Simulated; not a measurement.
Values are calculated unless marked as measured or tabulated.
Species: Ir4+. Configuration: [Xe] 4f14 5d5 (the NIST ground configuration). Level of theory: scalar-relativistic Kohn-Sham, PBE, spin-unpolarised, spherical densities, finite nucleus; Fermi nuclear charge, rms radius 5.4032 fm (a radial shooting solver on a logarithmic mesh with Libxc functionals).

X-ray form factor f0, the Fourier transform of the density (f0(0) = 73):

sin(theta)/lambda (1/angstrom)  f0 (electrons)
0.05                                    72.397
0.1                                     70.676
0.15                                    68.072
0.2                                     64.892
0.25                                    61.432
0.3                                     57.931
0.4                                     51.363
0.5                                     45.710
0.6                                     40.930
0.8                                     33.248
1                                       27.296
1.25                                    21.847
1.5                                     18.278
2                                       14.350

The calculation behind this took 0.19 s of wall time on one thread (processor not recorded).
